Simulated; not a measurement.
CHCl3Mo⁻, that is Mo(CH)Cl3 with one electron more. The state is a doublet with charge -1. Geometry PBE0-D4/def2-SVP, that of the neutral singlet; atoms count from 1.

```xyz
6

Mo    0.3048   -0.0945    0.3625
C    -0.7673    0.2377   -0.9119
H    -1.4583    0.4520   -1.7334
Cl    1.7023   -1.6387   -0.5082
Cl   -1.0420   -0.8625    2.0034
Cl    1.2603    1.9060    0.7876
```

In the def2 sets Mo takes a core potential; there is no spin–orbit coupling.

**Question.** Estimate the Mulliken populations from the PBE0/def2-TZVPD orbitals of the program.

**Answer.** 
| atom | charge (e) | spin (α − β) | d electrons |
| --- | --- | --- | --- |
| Mo1 | 0.10 | 1.08 | 4.30 |
| C2 | 0.50 | -0.20 | – |
| H3 | 0.22 | -0.01 | – |
| Cl4 | -0.60 | 0.04 | – |
| Cl5 | -0.61 | 0.04 | – |
| Cl6 | -0.61 | 0.04 | – |
Mulliken values and Mayer orders depend strongly on the basis. With diffuse functions, as here, like atoms can get unlike values, and bond orders can come out too low or too high.

**Question.** Where does the spin sit?

**Answer.** Summed by element: Mo 1.08, C -0.20, H -0.01, Cl 0.13, of 1 unpaired in all. Largest on single atoms: Mo1 1.08, C2 -0.20, Cl5 0.04.

**Question.** And the Mayer bond orders between bonded heavy atoms (over 0.3)?

**Answer.** Mo1–C2 2.16 (1.70 Å); Mo1–Cl4 1.21 (2.26 Å); Mo1–Cl5 1.23 (2.26 Å); Mo1–Cl6 1.23 (2.26 Å).
